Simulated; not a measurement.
Sm(SMe)3 (C3H9S3Sm). The state is a sextet with charge 0. Geometry PBE-D4/def2-SVP; atoms count from 1.

```xyz
16

Sm    1.466   -0.303   -0.255
S     0.457    0.002   -2.709
C    -0.996    0.592   -1.751
H    -0.913    0.464   -0.635
H    -1.902    0.022   -2.038
H    -1.172    1.669   -1.944
S     2.699    1.904    0.566
C     1.336    1.953    1.795
H     0.606    1.098    1.721
H     0.748    2.885    1.678
H     1.742    1.915    2.826
S    -0.217   -1.507    1.455
C    -0.854   -2.507    0.051
H    -0.372   -2.260   -0.931
H    -1.943   -2.341   -0.078
H    -0.685   -3.585    0.246
```

In the def2 sets Sm takes a core potential; there is no spin–orbit coupling. With an open 4f shell the SCF may have ended on a state above the lowest. The charge 0 sextet is spin-contaminated (final ⟨S²⟩ up to 8.90, 8.75 for a pure state).

**Question.** Estimate the Mulliken populations from the PBE0/def2-TZVP orbitals of the program.

**Answer.** 
```
atom  charge (e)  spin (α − β)  d electrons
 Sm1        0.89          5.36        11.17
  S2       -0.41         -0.13            –
  C3       -0.35          0.00            –
  H4        0.15          0.00            –
  H5        0.16          0.00            –
  H6        0.17          0.00            –
  S7       -0.40         -0.14            –
  C8       -0.33          0.00            –
  H9        0.13          0.00            –
 H10        0.16          0.00            –
 H11        0.16          0.00            –
 S12       -0.40         -0.08            –
 C13       -0.35          0.00            –
 H14        0.13          0.00            –
 H15        0.15          0.00            –
 H16        0.16          0.00            –
```
Mulliken values depend strongly on the basis.

**Question.** Where does the spin sit?

**Answer.** Summed by element: Sm 5.36, S -0.35, C 0.01, H -0.02, of 5 unpaired in all. Largest on single atoms: Sm1 5.36, S7 -0.14, S2 -0.13.

**Question.** And the Mayer bond orders between heavy atoms (over 0.3)?

**Answer.** Sm1–S2 0.99 (2.67 Å); Sm1–S7 1.03 (2.66 Å); Sm1–S12 1.00 (2.68 Å); S2–C3 1.03 (1.84 Å); S7–C8 1.03 (1.84 Å); S12–C13 1.02 (1.84 Å).
